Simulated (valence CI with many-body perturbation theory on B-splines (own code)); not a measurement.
No97+: key properties

Level of theory: valence CI with perturbative core correlation (CI+MBPT): three valence electrons over a frozen Dirac-Fock core [He], a basis of 11 s, 11 p, 9 d, 7 f, 5 g, 2 h, 1 i functions for each j, with the one-electron correlation potential Σ1, the two-electron term Σ2, the three-electron term Σ3, Breit, model QED; selected CI, second order for the rest (own B-spline code, finite nucleus).

No measured spectrum was set against this ion. As an estimate, large intervals hold to a few tenths of a per cent, small ones and those within an open d or f shell to about a per cent.

Levels are named by their leading jj configuration (3d3/2^4 stands for four electrons in 3d with j = 3/2), which in mixed levels can hold well under half, so a name can repeat and another be missing.

Rates and lifetimes use the calculated energies. Strong lines usually hold to 10 to 20 %, long lifetimes can be off by a factor of two.

Question: What is the ground level?

Answer: (2s^2 2p1/2) J=1/2, composition 100 % 2s²2p ²P°, g = 0.556.

Question: How well does LS coupling describe the low levels?

Answer: Among the lowest 20 levels the leading LS term, summed over configurations, holds 76 % on average. For single configurations the figures are 75 % in LS and 100 % in jj coupling. Terms mix most in the J = 1/2 level at 35.7 Ry, where the leading one holds 46 %.

Question: What are the static dipole polarisabilities of the lowest levels?

Answer: (2s^2 2p1/2) J=1/2 2.64e-05 bohr³, of which the core gives 4.04e-08.

Question: What is the ionisation energy?

Answer: 41189 eV; NIST lists 41200 ± 400 eV (theoretical).

Question: Where does the other parity begin?

Answer: At (2s 2p1/2^2) J=1/2, 35.7 Ry.

Run time: the run behind this took 99 s on one thread of Arm Neoverse V2. The host was shared with other jobs.
